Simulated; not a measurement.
Basis sets compared for Fe(3-CNacac)3 (C18H18FeN3O6). Total charge 0; doublet. Geometry PBE-D4/def2-SVP. The program on 2 threads of AMD EPYC 7R13 on a shared host and a share (18 GiB) of an NVIDIA H100 80GB HBM3; times are rough, and most runs start from earlier orbitals.

```xyz
46

Fe   -0.0235    0.0985   -0.1486
O     1.8187    0.3047   -0.5323
C     2.7258   -0.5357   -0.2344
C     4.1468   -0.1008   -0.4787
C     2.4666   -1.8509    0.2808
C     3.5831   -2.6888    0.5754
N     4.5043   -3.3774    0.8235
C     1.1552   -2.4043    0.4172
C     0.9895   -3.8450    0.8243
O     0.0758   -1.7584    0.1956
H     4.7320   -0.1523    0.4621
H     4.6483   -0.7798   -1.1982
H     4.1552    0.9324   -0.8683
H     1.5098   -4.0408    1.7837
H    -0.0847   -4.0801    0.9233
H     1.4515   -4.5181    0.0734
O    -0.2072    1.9853   -0.3779
C    -0.4845    2.6018   -1.4555
C    -0.5821    4.1019   -1.3532
C    -0.6990    1.9667   -2.7204
C    -1.0026    2.7859   -3.8476
N    -1.2534    3.4618   -4.7777
C    -0.6150    0.5496   -2.9117
C    -0.8455   -0.0277   -4.2842
O    -0.3520   -0.2860   -1.9904
H     0.1786    4.5818   -2.0023
H    -1.5694    4.4543   -1.7141
H    -0.4276    4.4139   -0.3055
H    -0.1480    0.4222   -5.0192
H    -0.7102   -1.1231   -4.2543
H    -1.8695    0.2135   -4.6355
O     0.4110    0.3910    1.6684
C    -0.3764    0.1800    2.6515
C     0.2245    0.3405    4.0233
C    -1.7574   -0.1674    2.5169
C    -2.5133   -0.3864    3.7070
N    -3.1361   -0.5725    4.6876
C    -2.4497   -0.2112    1.2597
C    -3.9365   -0.4498    1.2391
O    -1.8907   -0.0355    0.1304
H    -0.2666    1.1731    4.5678
H     0.0608   -0.5722    4.6312
H     1.3058    0.5447    3.9316
H    -4.4690    0.3346    1.8147
H    -4.2949   -0.4579    0.1947
H    -4.1785   -1.4161    1.7269
```

The 6-31G sets use Cartesian d functions. B3LYP takes the VWN-RPA correlation. Single mean-field runs in def2-SVP, def2-TZVP are fitted with def2-universal-jkfit.

Binding counts from free atoms (Fe quintet, O triplet, C triplet, N quartet, H doublet) in the same basis, without a counterpoise term.

```
           level  functions  energy (Eh)  HOMO (eV)  LUMO (eV)  binding per atom (eV)  wall time
 PBE-D4/def2-SVP        499   -2573.3953      -5.11      -4.69                   5.20       11 s
  B3LYP-D4/6-31G        308   -2575.7989      -6.71      -3.26                   4.73       15 s
PBE0-D4/def2-SVP        499   -2573.3935      -7.10      -3.07                   5.00       18 s
```

(1) Estimate the rows for PBE-D4/def2-TZVP, B3LYP-D4/def2-TZVP, PBE0-D4/def2-TZVP (with forces).

## Answers

(1) 
```json
{"level": "PBE-D4/def2-TZVP", "functions": "990", "energy (Eh)": "-2575.0198", "HOMO (eV)": "-5.22", "LUMO (eV)": "-4.80", "binding per atom (eV)": "5.10", "wall time": "14 s"}
{"level": "B3LYP-D4/def2-TZVP", "functions": "990", "energy (Eh)": "-2576.8316", "HOMO (eV)": "-6.94", "LUMO (eV)": "-3.56", "binding per atom (eV)": "4.87", "wall time": "25 s"}
{"level": "PBE0-D4/def2-TZVP (with forces)", "functions": "990", "energy (Eh)": "-2575.0051", "HOMO (eV)": "-7.18", "LUMO (eV)": "-3.08", "binding per atom (eV)": "4.92", "wall time": "24 s"}
```
